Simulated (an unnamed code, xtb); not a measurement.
One start, two levels: C2H8Cl2Si2 (intended: SMILES C[SiH2][Si](C)(Cl)Cl), all coordinates scaled by 0.85.

```xyz
14

C     -0.7000     0.8530    -1.3906
Si     0.7233     0.5647    -0.7528
Si     0.4958    -0.0410     1.0302
C     -0.3803    -1.3634     1.0269
Cl     2.0876    -0.3822     1.7481
Cl    -0.3304     1.2165     1.9799
H     -1.2096     0.0596    -1.3921
H     -1.1442     1.5110    -0.8820
H     -0.5912     1.1589    -2.2757
H      1.3085    -0.3160    -1.4185
H      1.4017     1.6140    -0.7518
H     -1.2249    -1.1794     0.6503
H     -0.4903    -1.6695     1.9119
H      0.0541    -2.0263     0.5160
```
Charge 0, spin multiplicity 1.

With GFN2-xTB as run in xtb the first stationary point (very flat minimum (lowest mode 14 cm⁻¹; its symmetry is not resolved)) lies 1426.9 kJ/mol below the start; the intended bonds are there; point group C1.

Q: What does B3LYP (VWN5)-D3(BJ)/def2-TZVP, restricted as run in the unnamed code give from the same start?

A: The same connectivity: the first stationary point (minimum) lies 1129.0 kJ/mol below the start; the intended bonds are there; point group C1.
Bond lengths (Å): C1–Si2 1.880, C1–H7 1.092, C1–H8 1.091, C1–H9 1.092, Si2–Si3 2.340, Si2–H10 1.486, Si2–H11 1.483, Si3–C4 1.862, Si3–Cl5 2.075, Si3–Cl6 2.081, C4–H12 1.092, C4–H13 1.091, C4–H14 1.092; angles (°): Si2–C1–H7 111.0, Si2–C1–H8 110.4, Si2–C1–H9 110.9, H7–C1–H8 108.1, H7–C1–H9 108.0, H8–C1–H9 108.3, C1–Si2–Si3 109.9, C1–Si2–H10 110.9, C1–Si2–H11 111.2, Si3–Si2–H10 108.3, Si3–Si2–H11 107.9, H10–Si2–H11 108.6, Si2–Si3–C4 116.0, Si2–Si3–Cl5 109.2 (the first ones only).  Bonds are judged by distance (1.2 times the sum of covalent radii, 1.32 for bridging hydrogen, 1.5 where pieces are held stiffly; atoms across a flat four-ring of two O, N, S or halogen bridges, and doubly bridged s-block atoms, are not joined).
